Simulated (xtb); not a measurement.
xtb input:

```bash
xtb mol.xyz --gfn 1 --sp --chrg 0 --uhf 2
```
mol.xyz:
```
3

Se    -0.00864249    -0.00762434     0.27906957
Cl     1.43397138     1.69849167    -0.18873320
Cl    -1.41668640    -1.68324300    -0.36940595
```

**Question.** What final total energy does it print?

**Answer.** -11.79102 Eh (GFN1-xTB).
